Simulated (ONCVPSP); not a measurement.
# PBEsol ONCV dataset for beryllium (Be), scalar-relativistic all-electron reference.

Input for ONCVPSP 4.0.1:

```
# ATOM AND REFERENCE CONFIGURATION
# atsym  z   nc   nv     iexc    psfile
  Be 4.00    1    1  -116133      upf
#
#   n    l    f
    1    0    2.00
    2    0    2.00
#
# PSEUDOPOTENTIAL AND OPTIMIZATION
# lmax
    2
#
#   l,   rc,      ep,       ncon, nbas, qcut
    0    1.75    0.00    4    7    3.80
    1    1.60    0.42    4    7    5.70
    2    1.85    0.38    5    9    4.50
#
# LOCAL POTENTIAL
# lloc, lpopt,  rc(5),   dvloc0
    4    2    1.25    0.00
#
# VANDERBILT-KLEINMAN-BYLANDER PROJECTORs
# l, nproj, debl
    0    1    3.90
    1    2    1.10
    2    1    3.30
#
# MODEL CORE CHARGE
# icmod, fcfact, rcfact
    3    4.50    1.25
#
# LOG DERIVATIVE ANALYSIS
# epsh1, epsh2, depsh
   -2.00    5.00    0.02
#
# OUTPUT GRID
# rlmax, drl
    6.00    0.01
#
# TEST CONFIGURATIONS
# ncnf
    4
# nvcnf
#   n    l    f
    1
    2    0    1.00
#
    1
    2    0    1.50
#
    2
    2    0    1.00
    2    1    1.00
#
    2
    2    0    0.00
    2    1    2.00
#
```

Command:

```bash
oncvpsp.x < Be.dat > Be.out
```

Output (shortened: citation, most of the input echo, consistency checks and plot data are left out):

```
ONCVPSP  (Optimized Norm-Conservinng Vanderbilt PSeudopotential)
scalar-relativistic version 4.0.1

#   n    l    f        energy (Ha)
    1    0    2.00    -3.8753749E+00
    2    0    2.00    -2.0371151E-01

Reference configufation results
  iterations    23
  all-electron total energy (Ha)   -1.45351781D+01

Begin loop to  construct optimized pseudo wave functions
and semi-local pseudopoentials for all angular momenta

Calculating optimized projector #   1

 for l=   0

    Fraction of norm inside rc  0.235006
    Optimizing pswf for qcut=   3.81 a_B^-1,  ecut=   7.25 Ha
    Residual kinetic energy error=  3.27D-04 Ha

    Energy error per electron        Cutoff
         Ha          eV             Ha
         0.01000     0.27211        2.91
         0.00100     0.02721        5.95
         0.00010     0.00272       13.66
         0.00001     0.00027       34.01

WARNING wellstate: moderately localized bound state found for n= 2 l=  1
WARNING scattering state with energy  0.05000000
WARNING will be used for the first projector

   Wellstate for l =  1  n =  2
     eigenvalue =   0.0500
     asymptotic potential =   0.5500
     half-point radius =  3.1425

   Wellstate for l =  1  n =  3
     eigenvalue =   1.1500
     asymptotic potential =   1.6500
     half-point radius =  3.1649

Calculating optimized projector #   1

 for l=   1

    Fraction of norm inside rc  0.329253
    Optimizing pswf for qcut=   5.70 a_B^-1,  ecut=  16.26 Ha
    Residual kinetic energy error=  1.38D-04 Ha

    Energy error per electron        Cutoff
         Ha          eV             Ha
         0.01000     0.27211        7.40
         0.00100     0.02721       12.35
         0.00010     0.00272       17.45
         0.00001     0.00027       51.16

Calculating optimized projector #   2

 for l=   1

    Fraction of norm inside rc  0.281762
    Optimizing pswf for qcut=   5.70 a_B^-1,  ecut=  16.26 Ha
    Residual kinetic energy error=  6.56D-04 Ha

    Energy error per electron        Cutoff
         Ha          eV             Ha
         0.01000     0.27211       10.63
         0.00100     0.02721       15.45
         0.00010     0.00272       25.16
         0.00001     0.00027       51.86

   Wellstate for l =  2  n =  3
     eigenvalue =   0.3800
     asymptotic potential =   0.8800
     half-point radius =  4.9321

Calculating optimized projector #   1

 for l=   2

    Fraction of norm inside rc  0.053641
    Optimizing pswf for qcut=   4.49 a_B^-1,  ecut=  10.07 Ha
    Residual kinetic energy error=  2.18D-05 Ha

    Energy error per electron        Cutoff
         Ha          eV             Ha
         0.01000     0.27211        1.81
         0.00100     0.02721        3.93
         0.00010     0.00272        7.37
         0.00001     0.00027       12.07

Construct Vanderbilt / Kleinmman-Bylander projectors

B matrix Hermiticity error, ll=   1
   1   2    3.0262E-05

  Orthonormal projector coefficients -2.5333E+00 -7.7762E-01

Model core correction analysis
  based on d2Exc/dn_idn_j

d2excae - all-electron derivatives

   -4.694573D-02

d2excps - pseudofunction derivatives with no core correction

   -4.819584D-02

rms 2nd derivative error    1.250107E-03

rmatch, rhocmatch    1.0271    0.2615

Teter function model core charge with specified parameters

d2excps - pseudofunction derivatives with core correction

   -4.727673D-02

rms 2nd derivative error    3.309984E-04

Pseudoatom total energy   -0.993607

Diagnostic tests using Vanderbilt-Kleinman-Bylander pseudopotentials
  1 or more projectors used as specified by nproj input data

   l    rcore       rmatch      e in        delta e   norm test  slope test

   0   1.7596904   1.8131184  -0.2037115  -0.0000005   1.0000006   0.9999940

   1   1.6086685   1.6575111   0.0500000   0.0000012   1.0000296   1.0000296
   1   1.6086685   1.6575111   1.1500000   0.0000009   1.0000675   1.0000675

   2   1.8570265   1.9134098   0.3800000   0.0000063   1.0000011   1.0000011

 Testing for bound ghosts
   n   l    E NL Schr. Eq   E Basis Diag.   E Cutoff

   1   0       -0.203712       -0.183175     40.19

   2   1       -0.072332       -0.013736     85.22

 Testing for highly-localized positive-energy ghosts
       l    <radius>/rc     E Basis Diag.   E Cutoff

Test configuration 0

   n   l     f        eae           eps        diff
   1   0  2.0000   -3.87537489
   2   0  2.0000   -0.20371151   -0.20371200   -4.95D-07

    Total energies and differences
      AE_ref= -1.45351781D+01  AE_tst= -1.45351781D+01  dif=  0.00D+00
      PS_ref= -9.93606619D-01  PS_tst= -9.93606619D-01  dif=  2.22D-16
      PSP excitation error= -2.22D-16

Test configuration 1

   n   l     f        eae           eps        diff
   1   0  2.0000   -4.29861932
   2   0  1.0000   -0.49894035   -0.49808536    8.55D-04

    Total energies and differences
      AE_ref= -1.45351781D+01  AE_tst= -1.41876154D+01  dif=  3.48D-01
      PS_ref= -9.93606619D-01  PS_tst= -6.46328645D-01  dif=  3.47D-01
      PSP excitation error=  2.85D-04

Test configuration 2

   n   l     f        eae           eps        diff
   1   0  2.0000   -4.07196523
   2   0  1.5000   -0.34566437   -0.34544092    2.23D-04

    Total energies and differences
      AE_ref= -1.45351781D+01  AE_tst= -1.43984237D+01  dif=  1.37D-01
      PS_ref= -9.93606619D-01  PS_tst= -8.56897214D-01  dif=  1.37D-01
      PSP excitation error=  4.50D-05

Test configuration 3

   n   l     f        eae           eps        diff
   1   0  2.0000   -3.92792594
   2   0  1.0000   -0.22436276   -0.22428463    7.81D-05
   2   1  1.0000   -0.09171617   -0.09177787   -6.17D-05

    Total energies and differences
      AE_ref= -1.45351781D+01  AE_tst= -1.44031019D+01  dif=  1.32D-01
      PS_ref= -9.93606619D-01  PS_tst= -8.61593472D-01  dif=  1.32D-01
      PSP excitation error=  6.30D-05

Test configuration 4

   n   l     f        eae           eps        diff
   1   0  2.0000   -3.97322326
   2   1  2.0000   -0.10694245   -0.10699882   -5.64D-05

    Total energies and differences
      AE_ref= -1.45351781D+01  AE_tst= -1.42701580D+01  dif=  2.65D-01
      PS_ref= -9.93606619D-01  PS_tst= -7.28891832D-01  dif=  2.65D-01
      PSP excitation error=  3.05D-04
```

The run took about 2 s on one core of a shared server CPU.
